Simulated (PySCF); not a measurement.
**Computed properties of C3H6GeO, SMILES C(C[O][GeH3])#C**

C3H6GeO, SMILES C#CC[O][GeH3]. Geometry: TPSSh-D3(BJ)/def2-SVP. The structure was generated by enumeration, and PubChem lists no compound with its InChIKey, so it may never have been made. The values are those of a single conformer. All values are computed for the isolated molecule unless a solvent is named; none is compared with measurement here.

**Structure.** The optimised structure has Cs symmetry. All 27 harmonic modes at TPSSh-D3(BJ)/def2-SVP (PySCF) are real, so it is a minimum. With heavy atoms numbered as in [CH:1]#[C:2][CH2:3][O:4][GeH3:5], the shortest bond between them is C1–C2 at 1.213 Å and the longest O4–Ge5 at 1.795 Å.

**Vibrations.** The strongest infrared lines (harmonic, unscaled, degenerate partners summed) lie at 854 cm⁻¹ (257 km/mol, H 94 %), 1101 cm⁻¹ (223 km/mol, O 48 %, C 43 %, H 9 %), 2140 cm⁻¹ (156 km/mol, H 98 %). The softest mode is at 36 cm⁻¹ and the zero-point energy is 46.6 kcal/mol.

**Electronic structure.** PBE0/def2-TZVP (PySCF) places the frontier levels at -7.59 and -0.22 eV, a gap of 7.37 eV, and gives a dipole moment of 1.52 D and a mean polarisability of 68.3 bohr³. PBE/def2-TZVP (PySCF) at the same geometry gives -6.26 and -1.14 eV, so its gap is 2.25 eV narrower. An orbital gap is neither the optical nor the fundamental gap.

**Excitations.** TDA-CAM-B3LYP/def2-SVPD (PySCF) has S1 at 6.06 eV (205 nm, f = 0.000, dark); the most intense of the 10 singlets computed lies at 7.68 eV (f = 0.08). T1 (TDA) is at 5.21 eV, 0.85 eV under S1. TDA-PBE/def2-SVPD (PySCF) puts S1 at 5.17 eV. No vertical singlet excitation falls in the visible range (under 3.1 eV).

**NMR.** GIAO shifts at PBE0/pcSseg-1 (PySCF) (non-relativistic, atoms alike by connectivity averaged): ¹³C from 60.7 to 87.0 ppm against TMS; ¹H from 2.6 to 5.2 ppm against TMS.
